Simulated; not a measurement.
One composition, many first guesses: B2Cl4. Multiplicity 1 throughout.

Calculation: B3LYP (VWN5)-D3(BJ)/def2-TZVP, restricted as run.

```
                                  start              first stationary point                                                                                                    final structure  point group  ΔE (kcal/mol)
-  ------------------------------------  ----------------------------------  -----------------------------------------------------------------------------------------------------------------  -----------  -------------
A  three ligands on one centre, atom B1                             minimum                           three-dimensional, 5 bonds (2 B with 3 neighbours, 4 Cl with 1 neighbour) ClB(Cl)B(Cl)Cl          D2d            0.0
B          two intended bridges, folded  saddle of order 2 (C2v; mode on B)                           three-dimensional, 5 bonds (2 B with 3 neighbours, 4 Cl with 1 neighbour) ClB(Cl)B(Cl)Cl          D2d            0.0
C     two intended bridges, planar ring  saddle of order 2 (D2h; mode on B)                                                                complex of BCl3 + BCl (closest contact B···B 3.1 Å)           Cs           63.6
D           direct bond, ends staggered                             minimum  network as at the start; three-dimensional, 5 bonds (2 B with 3 neighbours, 4 Cl with 1 neighbour) ClB(Cl)B(Cl)Cl          D2d            0.0
E             two monomers face to face                             minimum                           three-dimensional, 5 bonds (2 B with 3 neighbours, 4 Cl with 1 neighbour) ClB(Cl)B(Cl)Cl          D2d            0.0
```

A symmetric start tends to keep its symmetry and may stop on a saddle point; such points were followed down their imaginary modes. ΔE is the electronic energy of the final structure above the lowest one found. Bonds are judged by distance (1.2 times the sum of covalent radii, 1.32 for bridging hydrogen, 1.5 where pieces are held stiffly; atoms across a flat four-ring of two O, N, S or halogen bridges, and doubly bridged s-block atoms, are not joined). These are local relaxations, not a global search.
C: Distances between the pieces and their soft modes are only loosely converged.
